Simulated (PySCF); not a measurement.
Level of theory: PBE0-D4/def2-TZVP // PBE0-D4/def2-SVP run with PySCF 2.14.0. Isolated molecules, 0 K electronic values unless said otherwise. One relaxed conformer stands for a flexible species; it need not be the lowest. Delta-SCF ions had no search for a lower state. Excitations are Tamm–Dancoff values on a coarser integration grid. The basis has no diffuse functions, so Rydberg states are missing or too high.

Reference species (SMILES): `C[O][Sn]([O]C)([O]C)[O]C` (neutral, multiplicity 1).

- HOMO–LUMO gap = 6.30 eV
- vertical ionisation energy (Delta-SCF) = 9.58 eV
- HOMO = -7.95 eV
- T1 excitation (TDA) = 4.41 eV

Changed species: `C[CH2][Sn]([CH2]C)([O]C)[O]C` (2 of 4 OCH3 replaced by C2H5; the reference has 0 of 4 OCH3 replaced by C2H5).

Q: Give the shifts of the HOMO–LUMO gap, vertical ionisation energy (Delta-SCF), HOMO and T1 excitation (TDA).

A: the HOMO–LUMO gap rises by 0.78 eV, to 7.08 eV; the vertical ionisation energy (Delta-SCF) falls by 0.82 eV, to 8.76 eV; the HOMO rises by 0.81 eV, to -7.14 eV; the T1 excitation (TDA) rises by 0.88 eV, to 5.29 eV.
